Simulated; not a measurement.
Results of a calculation; reference values are marked as such.
All-electron atom: the gallium ion Ga3+ in [Ar] 3d10. Code: a radial shooting solver on a logarithmic mesh with Libxc functionals. Model: scalar-relativistic Kohn-Sham, r2SCAN, spin-polarised, spherical densities, finite nucleus; meta-GGA in the generalised Kohn-Sham scheme; Fermi nuclear charge, rms radius 3.9973 fm.

Local quantities along the radius. ELF = 1/(1 + alpha^2) is the electron localisation function; alpha = (tau - tau_W)/tau_unif compares the Pauli kinetic energy density with that of the uniform gas (summed over spins); s = |grad rho|/(2 (3 pi^2)^(1/3) rho^(4/3)) is the reduced gradient; 4 pi r^2 rho is in e/bohr; r v_xc is r times the local exchange-correlation potential of spin up (hartree bohr, multiplicative part alone). tau is taken from the large components.

| r (bohr) | ELF | alpha | s | 4 pi r^2 rho | r v_xc |
|---|---|---|---|---|---|
| 0.003731 | 1.000 | 0.01959 | 0.4652 | 3.208 | -0.1479 |
| 0.004743 | 1.000 | 0.02106 | 0.4582 | 4.809 | -0.1751 |
| 0.006029 | 0.999 | 0.02328 | 0.4571 | 7.087 | -0.2082 |
| 0.007665 | 0.999 | 0.02662 | 0.4620 | 10.22 | -0.2476 |
| 0.009666 | 0.999 | 0.03150 | 0.4729 | 14.19 | -0.2922 |
| 0.01229 | 0.998 | 0.03941 | 0.4914 | 19.27 | -0.3448 |
| 0.01562 | 0.997 | 0.05249 | 0.5189 | 25.06 | -0.4035 |
| 0.01986 | 0.994 | 0.07556 | 0.5574 | 30.87 | -0.4670 |
| 0.02504 | 0.986 | 0.1175 | 0.6072 | 35.46 | -0.5318 |
| 0.03184 | 0.959 | 0.2059 | 0.6717 | 37.88 | -0.6030 |
| 0.04047 | 0.862 | 0.3993 | 0.7392 | 37.14 | -0.6653 |
| 0.05145 | 0.606 | 0.8060 | 0.7676 | 33.91 | -0.6060 |
| 0.06541 | 0.340 | 1.395 | 0.6679 | 30.82 | -0.5603 |
| 0.08249 | 0.299 | 1.530 | 0.4449 | 31.20 | -0.6955 |
| 0.1049 | 0.487 | 1.027 | 0.2969 | 36.25 | -0.8155 |
| 0.1333 | 0.723 | 0.6192 | 0.3280 | 42.48 | -0.9799 |
| 0.1695 | 0.803 | 0.4958 | 0.4576 | 43.16 | -1.039 |
| 0.2137 | 0.702 | 0.6515 | 0.6179 | 35.73 | -1.054 |
| 0.2717 | 0.347 | 1.371 | 0.6754 | 25.24 | -0.8146 |
| 0.3454 | 0.230 | 1.829 | 0.3754 | 21.01 | -0.8432 |
| 0.4391 | 0.512 | 0.9769 | 0.2075 | 24.31 | -1.186 |
| 0.5582 | 0.743 | 0.5881 | 0.3223 | 26.80 | -1.349 |
| 0.7039 | 0.768 | 0.5501 | 0.4976 | 22.67 | -1.336 |
| 0.8948 | 0.663 | 0.7134 | 0.7306 | 14.21 | -1.238 |
| 1.138 | 0.421 | 1.172 | 1.064 | 6.785 | -0.9302 |
| 1.446 | 0.168 | 2.225 | 1.592 | 2.552 | -0.6498 |
| 1.824 | 0.048 | 4.473 | 2.522 | 0.7921 | -0.4781 |
| 2.318 | 0.009 | 10.56 | 4.651 | 0.1741 | -0.3282 |
| 2.947 | 0.001 | 33.09 | 10.32 | 0.02426 | -0.1829 |

On this mesh the ELF has minima near r = 0.073, 0.35 bohr, which separate the shells, and maxima near 0.17 (0.80), 0.62 (0.77).

Timing: the calculation behind this took 0.2 s on one thread of Arm Neoverse N1. The host was shared with other jobs.
